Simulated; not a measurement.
Results of a calculation; reference values are marked as such.
Species: Mn V. Configuration: [Ar] 3d3. Code: a radial shooting solver on a logarithmic mesh with Libxc functionals. Model: non-relativistic Kohn-Sham, PBE, spin-polarised, spherical densities, point nucleus; open shells are filled with parallel spins first.

X-ray form factor f0, the Fourier transform of the density (f0(0) = 21):

sin(theta)/lambda (1/angstrom),f0 (electrons)
0.05,20.799
0.1,20.217
0.15,19.313
0.2,18.171
0.25,16.886
0.3,15.546
0.4,12.985
0.5,10.860
0.6,9.268
0.8,7.356
1,6.329
1.25,5.368
1.5,4.460
2,2.935

Time and hardware: the calculation behind this took 0.13 s of wall time on one thread (processor not recorded).
